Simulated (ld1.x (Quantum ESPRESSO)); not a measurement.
## Building the PAW potential for Te (LDA (PZ), fully relativistic).

Te (Z = 52), PAW, made with ld1.x (Quantum ESPRESSO) 7.5 (LDA (PZ), fully relativistic). Core [Kr], reference 4d10 5s2 5p4. Waves: 5s (bound): rcut 1.35, rcutus 1.60 bohr; 5s channel at -0.8 Ry: rcut 1.35, rcutus 1.60 bohr; 5p (bound): rcut 2.15, rcutus 2.25 bohr; 5p channel at 4.45 Ry: rcut 2.15, rcutus 2.25 bohr; 4d (bound): rcut 0.95, rcutus 1.10 bohr; 4d channel at -2.45 Ry: rcut 0.95, rcutus 1.10 bohr. Local part: all-electron potential smoothed inside 1.75 bohr (lloc = -2). Core correction: Bessel-smoothed model core inside 0.75 bohr. Augmentation charge: PSQ, inside the norm-conserving radii.

Open shells are filled in proportion to 2j + 1 (rel_dist='average').

All-electron outer shells of the reference configuration (LDA (PZ), scalar-relativistic, ld1.x):

```csv
shell,level (eV),outermost node (bohr),outermost maximum (bohr)
4s,-163.99,0.38,0.70
4p,-114.19,0.38,0.74
4d,-41.70,0.36,0.81
5s,-15.36,0.91,1.77
5p,-6.12,1.00,2.17
```

**Question.** Is a potential produced?

**Answer.** No. ld1.x (Quantum ESPRESSO) 7.5 stopped with "new_paw_hamiltonian: negative rho": the pseudo-density turned negative during the self-consistent test, most likely because a state had been found with a wrong node count and its wave set to zero before. Before that it printed "Warning: n=1, l=0 expected 0 nodes, found 1".

Time and hardware: the calculation behind this lasted 0.83 s of wall time on one thread (processor not recorded).
